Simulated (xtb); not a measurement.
xtb input (GFN2-xTB):

```bash
xtb mol.xyz --gfn 2 --ohess tight --chrg 0 --uhf 0
```
mol.xyz:
```
2

I      0.00374157    -0.02679765    -1.27413437
Br     0.02956121    -0.01656031     1.20654417
```

Output:

```
           -------------------------------------------------
          |                Calculation Setup                |
           -------------------------------------------------

           -------------------------------------------------
          |                 G F N 2 - x T B                 |
           -------------------------------------------------

        Reference                      10.1021/acs.jctc.8b01176
      * Hamiltonian:
        H0-scaling (s, p, d)           1.850000    2.230000    2.230000
        zeta-weighting                 0.500000
      * Dispersion:
        s8                             2.700000
        a1                             0.520000
        a2                             5.000000
        s9                             5.000000
      * Repulsion:
        kExp                           1.500000    1.000000
        rExp                           1.000000
      * Coulomb:
        alpha                          2.000000
        third order                    shell-resolved
        anisotropic                    true
        a3                             3.000000
        a5                             4.000000
        cn-shift                       1.200000
        cn-exp                         4.000000
        max-rad                        5.000000

          ...................................................
          :                      SETUP                      :
          :.................................................:
          :  # basis functions                  20          :
          :  # atomic orbitals                  18          :
          :  # shells                            6          :
          :  # electrons                        14          :
          :  max. iterations                   250          :
          :  Hamiltonian                  GFN2-xTB          :
          :  restarted?                      false          :
          :  GBSA solvation                  false          :
          :  PC potential                    false          :
          :  electronic temp.          300.0000000     K    :
          :  accuracy                    1.0000000          :
          :  -> integral cutoff          0.2500000E+02      :
          :  -> integral neglect         0.1000000E-07      :
          :  -> SCF convergence          0.1000000E-05 Eh   :
          :  -> wf. convergence          0.1000000E-03 e    :
          :  Broyden damping             0.4000000          :
          :  net charge                          0          :
          :  unpaired electrons                  0          :
          ...................................................

 iter      E             dE          RMSdq      gap      omega  full diag
   1     -7.9119407 -0.791194E+01  0.251E+01    3.02       0.0  T
   2     -7.9159957 -0.405500E-02  0.107E+01    2.82       1.0  T
   3     -7.9171937 -0.119798E-02  0.289E+00    2.68       1.0  T
   4     -7.9175803 -0.386637E-03  0.159E+00    2.65       1.0  T
   5     -7.9177339 -0.153608E-03  0.167E-01    2.63       1.0  T
   6     -7.9177342 -0.283831E-06  0.113E-01    2.63       1.0  T
[...]
Writing topology from bond orders to xtbtopo.mol

molecular dipole:
Molecule has the following symmetry elements: (Cinf) (sigma)
It seems to be the Cinfv point group
                 x           y           z       tot (Debye)
 q only:       -0.003      -0.001      -0.240
   full:        0.000       0.000       0.016       0.041
molecular quadrupole (traceless):
                xx          xy          yy          xz          yz          zz
 q only:       -0.016       0.000      -0.015      -0.011       0.015       0.031
  q+dip:        3.577      -0.000       3.578      -0.111      -0.045      -7.155
   full:        2.241      -0.000       2.241      -0.069      -0.029      -4.482

           -------------------------------------------------
          |                Geometry Summary                 |
           -------------------------------------------------

      molecular mass/u    :      206.8079997
   center of mass at/Å    :        0.0137434      -0.0228321      -0.3130742
  moments of inertia/u·Å² :       -0.4366088E-17   0.2962023E+03   0.2962023E+03
rotational constants/cm⁻¹ :       -0.3861039E+19   0.5691256E-01   0.5691256E-01

 * 1 selected distances

     #   Z          #   Z                                           value/Å
     0   0          0   0                                         0.0000000 (max)

 * 0 distinct bonds (by element types)

   Z      Z             #   av. dist./Å        max./Å        min./Å

           -------------------------------------------------
          |               Frequency Printout                |
           -------------------------------------------------
 vibrational frequencies (cm⁻¹)
eigval :        0.00     0.00     0.00     0.00     0.00   266.11
 reduced masses (amu)
   1:108.74   2:108.74   3:108.74   4: 98.06   5: 98.06   6: 98.06
 IR intensities (km·mol⁻¹)
   1:  0.00   2:  0.00   3:  0.00   4:  0.00   5:  0.00   6:  0.02
 Raman intensities (Ä⁴*amu⁻¹)
   1:  0.00   2:  0.00   3:  0.00   4:  0.00   5:  0.00   6:  0.00
 output can be read by thermo (or use thermo option).
 writing <g98.out> molden fake output.
 recommended (thermochemical) frequency scaling factor: 1.0
           -------------------------------------------------
          |             Thermodynamic Functions             |
           -------------------------------------------------

cin symmetry found (for desy threshold:  0.10E+00) used in thermo

          ...................................................
          :                      SETUP                      :
          :.................................................:
          :  # frequencies                           1      :
          :  # imaginary freq.                       0      :
          :  linear?                              true      :
          :  only rotor calc.                    false      :
          :  symmetry                              cin      :
          :  rotational number                       1      :
          :  scaling factor                  1.0000000      :
          :  rotor cutoff                   50.0000000 cm⁻¹ :
          :  imag. cutoff                  -20.0000000 cm⁻¹ :
          :.................................................:

    mode    ω/cm⁻¹     T·S(HO)/kcal·mol⁻¹    T·S(FR)/kcal·mol⁻¹   T·S(vib)
   ------------------------------------------------------------------------
       1    266.11    -0.48341 ( 99.88%)    -0.56118 (  0.12%)    -0.48351
   ------------------------------------------------------------------------

   temp. (K)  partition function   enthalpy   heat capacity  entropy
                                   cal/mol     cal/K/mol   cal/K/mol   J/K/mol
 298.15  VIB   1.38                  291.340      1.734      1.622
         ROT  0.364E+04              592.502      1.987     18.283
         INT  0.504E+04              883.842      3.722     19.905
         TR   0.288E+28             1481.254      4.968     41.865
         TOT                        2365.0960     8.6898    61.7695   258.4436

       T/K    H(0)-H(T)+PV         H(T)/Eh          T*S/Eh         G(T)/Eh
   ------------------------------------------------------------------------
    298.15    0.376902E-02    0.437525E-02    0.293487E-01   -0.249734E-01
Note: The following floating-point exceptions are signalling: IEEE_DENORMAL
normal termination of xtb
   ------------------------------------------------------------------------

         :::::::::::::::::::::::::::::::::::::::::::::::::::::
         ::                  THERMODYNAMIC                  ::
         :::::::::::::::::::::::::::::::::::::::::::::::::::::
         :: total free energy          -7.938998022280 Eh   ::
         ::.................................................::
         :: total energy               -7.914024586877 Eh   ::
         :: zero point energy           0.000606233901 Eh   ::
         :: G(RRHO) w/o ZPVE           -0.025579669304 Eh   ::
         :: G(RRHO) contrib.           -0.024973435403 Eh   ::
         :::::::::::::::::::::::::::::::::::::::::::::::::::::

optimized geometry written to: xtbopt.xyz

           -------------------------------------------------
          | TOTAL ENERGY               -7.914024586877 Eh   |
          | TOTAL ENTHALPY             -7.909649332653 Eh   |
          | TOTAL FREE ENERGY          -7.938998022280 Eh   |
          | GRADIENT NORM               0.000001593370 Eh/α |
          | HOMO-LUMO GAP               2.734958078425 eV   |
           -------------------------------------------------

------------------------------------------------------------------------
------------------------------------------------------------------------
 total:
 SCF:
 ANC optimizer:
 analytical hessian:
```
